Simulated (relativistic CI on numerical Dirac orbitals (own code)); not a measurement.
# One change at a time: Cn LII

Base calculation: Dirac-Coulomb-Breit CI, KLI orbitals optimised for each configuration, model QED (radiative potential, 1s self-energy scaled to tabulated hydrogen-like ionisation energies up to Z = 110 and extrapolated), unscaled Slater integrals.

Configurations in the expansion (outside the closed core [Kr]): 4d¹⁰4f¹⁴5s, 4d¹⁰4f¹⁴5p, 4d¹⁰4f¹⁴5d, 4d¹⁰4f¹³5s², 4d¹⁰4f¹⁴5f, 4d¹⁰4f¹⁴5g, 4d¹⁰4f¹³5s5p, 4d⁹4f¹⁴5s², 4d¹⁰4f¹⁴6s, 4d¹⁰4f¹³5s5d, 4d¹⁰4f¹⁴6p, 4d¹⁰4f¹³5s5f, 4d⁹4f¹⁴5s5p, 4d¹⁰4f¹⁴6d, 4d¹⁰4f¹³5s6s, 4d¹⁰4f¹⁴6f, 4d¹⁰4f¹³5s5g. Double excitations out of closed p, d and f shells are left out; levels of such configurations are missing from the list, as are those of other unlisted configurations, and high levels can miss mixing partners.

Variants: (1) valence Slater integrals scaled by 0.9; (2) QED terms removed. Shifts of the energy above 4d¹⁰4f¹⁴5s ²S1/2, in eV, for the lowest level and the first level of each name with at least 55 % of one term (blank where a level changes its place among those of its configuration and J or its character, or is not in the variant):

| Level | Base | Δ(1) | Δ(2) |
| --- | --- | --- | --- |
| 4d¹⁰4f¹⁴5s ²S1/2 | 0.000 | 0.000 | 0.000 |
| 4d¹⁰4f¹⁴5p ²P°1/2 | 113.492 | +0.075 | +1.824 |
| 4d¹⁰4f¹⁴5p ²P°3/2 | 393.358 | +0.068 | +1.885 |
| 4d¹⁰4f¹³5s² ²F°7/2 | 396.661 | +0.077 | -2.652 |
| 4d¹⁰4f¹³5s² ²F°5/2 | 434.313 | +0.059 | -2.774 |
| 4d¹⁰4f¹³5s5p ⁴G5/2 | 535.473 | +0.904 | -0.975 |
| 4d¹⁰4f¹⁴5d ²D3/2 | 564.695 | -0.022 | +2.458 |
| 4d¹⁰4f¹⁴5d ²D5/2 | 612.275 | +0.002 | +2.394 |
| 4d¹⁰4f¹³5s5p ⁴G11/2 | 779.584 | +0.667 | -0.788 |
| 4d¹⁰4f¹³5s5p ²D3/2 | 781.819 | +0.471 | -0.789 |
| 4d¹⁰4f¹³5s5p ⁴F9/2 | 783.703 | +0.261 | -0.789 |
| 4d¹⁰4f¹³5s5p ⁴D1/2 | 815.613 | +0.839 | -0.909 |
| 4d¹⁰4f¹³5s5p ⁴D3/2 | 817.960 | +0.589 | -0.909 |
| 4d¹⁰4f¹⁴5f ²F°5/2 | 819.228 | +0.006 | +2.515 |

At this charge energies of transitions that change n are usually good to better than 1 %, and those within a shell (Δn = 0) to a few per cent.

Ionisation energy from the two ground configurations alone: base 2568.36 eV; QED terms removed 2570.8 eV.

LS names give the leading component of a level, which can be under half, so a name can repeat, a term be missing and a line seem to break the LS rules.

Timing: 3 timed runs behind this took 0.71 to 0.86 s of wall time each, on one thread of Intel Xeon 6975P-C (Granite Rapids). The hosts were shared with other jobs, which can slow a run.
